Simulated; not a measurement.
Species: Kr. Configuration: [Kr]. Calculated with a radial shooting solver on a logarithmic mesh with Libxc functionals: scalar-relativistic Kohn-Sham, LB94 model potential, spin-unpolarised, spherical densities, finite nucleus; Fermi nuclear charge, rms radius 4.1884 fm.

Unscreened Slater integrals over Kohn-Sham orbitals (hartree). Empty in this configuration: 5s.

integral,value
"F0(4p,4p)",0.47113
"F2(4p,4p)",0.23984
"F0(4p,4s)",0.51799
"G1(4p,4s)",0.33476
"F0(4p,3d)",0.62559
"F2(4p,3d)",0.12392
"G1(4p,3d)",0.039894
"G3(4p,3d)",0.037070
"F0(4p,3p)",0.62650
"F2(4p,3p)",0.12056
"G0(4p,3p)",0.029105
"G2(4p,3p)",0.033955
"F0(4p,5s)",0.22970
"G1(4p,5s)",0.020766
"F0(4s,4s)",0.58241
"F0(4s,3d)",0.75042
"G2(4s,3d)",0.062522
"F0(4s,3p)",0.75196
"G1(4s,3p)",0.052248
"F0(4s,5s)",0.23435
"G0(4s,5s)",0.010347
"F0(3d,3d)",1.6592
"F2(3d,3d)",0.79679
"F4(3d,3d)",0.50171
"F0(3d,3p)",1.6546
"F2(3d,3p)",0.79489
"G1(3d,3p)",0.95665
"G3(3d,3p)",0.59493
"F0(3d,5s)",0.24730
"G2(3d,5s)",0.0048568
"F0(3p,3p)",1.6675
"F2(3p,3p)",0.83722
"F0(3p,5s)",0.24743
"G1(3p,5s)",0.0042710
"F0(5s,5s)",0.18203

Cost: the run behind this took 3.3 s (wall time) on one thread (processor not recorded).
